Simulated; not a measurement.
Species: Nb4+. Configuration: [Kr] 5s1 (not the ground configuration).

Calculated with a radial shooting solver on a logarithmic mesh with Libxc functionals: scalar-relativistic Kohn-Sham, PBEsol, spin-polarised, spherical densities, finite nucleus; open shells are filled with parallel spins first (spin-orbit coupling, left out, can overturn this in heavy ions); Fermi nuclear charge, rms radius 4.324 fm.

Energy parts (Ry):
| part | energy |
|---|---|
| total | -7628.20378 |
| kinetic | 7853.96039 |
| electron-nucleus | -18242.57761 |
| Hartree | 2990.21274 |
| exchange-correlation | -229.79929 |

Orbitals (lengths in bohr, moments of r in powers of bohr; r(90%) holds 90 % of the orbital's charge):
| orbital | occ. | eigenvalue (Ry) | r(90%) | <r^4> |
|---|---|---|---|---|
| 1s up | 1 | -1385.317 | 0.0647 | 8.001e-06 |
| 1s down | 1 | -1385.314 | 0.0647 | 8.001e-06 |
| 2s up | 1 | -197.1532 | 0.244 | 0.001495 |
| 2s down | 1 | -197.1509 | 0.244 | 0.001495 |
| 2p up | 3 | -176.4955 | 0.224 | 0.001072 |
| 2p down | 3 | -176.4933 | 0.224 | 0.001072 |
| 3s up | 1 | -36.07328 | 0.656 | 0.07880 |
| 3s down | 1 | -36.06954 | 0.656 | 0.07878 |
| 3p up | 3 | -29.32258 | 0.674 | 0.08770 |
| 3p down | 3 | -29.31863 | 0.674 | 0.08767 |
| 3d up | 5 | -18.28517 | 0.693 | 0.09933 |
| 3d down | 5 | -18.28105 | 0.693 | 0.09925 |
| 4s up | 1 | -7.93793 | 1.63 | 3.065 |
| 4s down | 1 | -7.92344 | 1.63 | 3.031 |
| 4p up | 3 | -6.10627 | 1.82 | 4.660 |
| 4p down | 3 | -6.08713 | 1.81 | 4.558 |
| 5s up | 1 | -2.76960 | 3.61 | 73.69 |
| 5s down | 0 | -2.65814 | 3.58 | 71.51 |

The highest occupied level is 5s up at -37.682 eV. Spin moment in Bohr magnetons: 1. The spin density at the nucleus is 25.71 e/bohr^3 (1s 0.13, 2s 0.03, 3s -0.03, 4s -0.23, 5s 25.81). The electron density at the nucleus is 8.396e+04 e/bohr^3 (large components only). Summed over all electrons, <r^2> = 24.85 bohr^2, which gives a Langevin (diamagnetic) susceptibility term of -19.7 x 10^-6 cm^3/mol.

Cost: the calculation behind this took 0.13 s of wall time on one thread (processor not recorded).
